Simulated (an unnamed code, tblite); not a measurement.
Spin states of CoCp(PH3)2 (C₅H₁₁CoP₂), formally d⁸, each relaxed with PBE0-D4/def2-SVP in the unnamed code. Electronic energies in the gas phase.

The xTB rows come from tblite.

Singlet geometry:

Cartesian coordinates in Å:
```
Co -0.0196 -0.0309 -0.1314
C -0.7850 -0.3116 1.7379
C -0.9216 1.0667 1.4085
C 0.3824 1.5413 1.1124
C 1.3325 0.4832 1.3529
C 0.6119 -0.6594 1.7482
H -1.6014 -0.9818 2.0093
H -1.8475 1.6371 1.3682
H 0.6359 2.5579 0.8105
H 2.4135 0.5624 1.2463
H 1.0272 -1.6325 2.0058
P 0.7463 0.7805 -1.9006
H 2.0837 1.2843 -1.9451
H 0.1715 1.9319 -2.5341
H 0.8305 0.0086 -3.0988
P -1.0019 -1.6269 -1.0582
H -0.6849 -2.0291 -2.3913
H -2.4223 -1.6458 -1.2559
H -0.9511 -2.9360 -0.4845
```

Triplet geometry:

```xyz
19

Co    0.2455   -0.2964    0.0568
C    -0.9935    0.6703    1.6358
C    -1.5474   -0.5841    1.2561
C    -1.9664   -0.4983   -0.1012
C    -1.6103    0.7922   -0.5787
C    -1.0110    1.5112    0.4900
H    -0.6285    0.9359    2.6276
H    -1.6935   -1.4410    1.9146
H    -2.4739   -1.2798   -0.6661
H    -1.7977    1.1809   -1.5797
H    -0.6628    2.5431    0.4450
P     0.7428   -1.2970   -1.9016
H    -0.2748   -1.3132   -2.8974
H     1.0377   -2.6941   -1.9881
H     1.8006   -0.9189   -2.7872
P     2.2338    0.4671    0.7978
H     3.3451    0.8524   -0.0168
H     3.0380   -0.2854    1.7108
H     2.2164    1.6551    1.5824
```

Run but left out: HF/STO-3G (singlet: restricted singlet, unstable in another Hartree–Fock run and untested here).

Only these spin states were relaxed.

```json
{"level": "GFN2-xTB", "triplet − singlet (kJ/mol)": "90.8", "lowest of these": "singlet"}
{"level": "PBE-D4/def2-TZVP", "triplet − singlet (kJ/mol)": "77.0", "lowest of these": "singlet"}
{"level": "r2SCAN-D4/def2-TZVP", "triplet − singlet (kJ/mol)": "41.7", "lowest of these": "singlet"}
```

Estimate the rows for GFN1-xTB, PBE0-D4/def2-TZVP.


```tsv
level	triplet − singlet (kJ/mol)	lowest of these
GFN1-xTB	94.0	singlet
PBE0-D4/def2-TZVP	-1.4	tie
```

The xTB methods have no spin-polarisation term.

How do the metal–ligand distances follow the spin state?


```json
{"state": "singlet", "donor atoms": "7", "mean metal–ligand distance (Å)": "2.073", "range (Å)": "2.04–2.10", "Mulliken spin on the metal (PBE0)": "0"}
{"state": "triplet", "donor atoms": "7", "mean metal–ligand distance (Å)": "2.233", "range (Å)": "2.18–2.26", "Mulliken spin on the metal (PBE0)": "1.79"}
```

⟨S²⟩ at PBE0-D4/def2-TZVP: singlet 0.00 (pure 0.00), triplet 2.03 (pure 2.00).

Wall times with 19 atoms in the input: PBE-D4/def2-TZVP single point in the unnamed code (2 runs), 8 to 18 s each on 4 threads; r2SCAN-D4/def2-TZVP single point in the unnamed code (2 runs), 16 to 39 s each on 4 threads; PBE0-D4/def2-TZVP single point in the unnamed code (2 runs), 18 to 50 s each on 4 threads; PBE0-D4/def2-SVP relaxation in the unnamed code (2 runs), 56 s to 3.2 min each on 4 threads. They ran on Arm Neoverse V1. Each time covers all that its run computed. The hosts were shared with other jobs. The unnamed code was a development build.
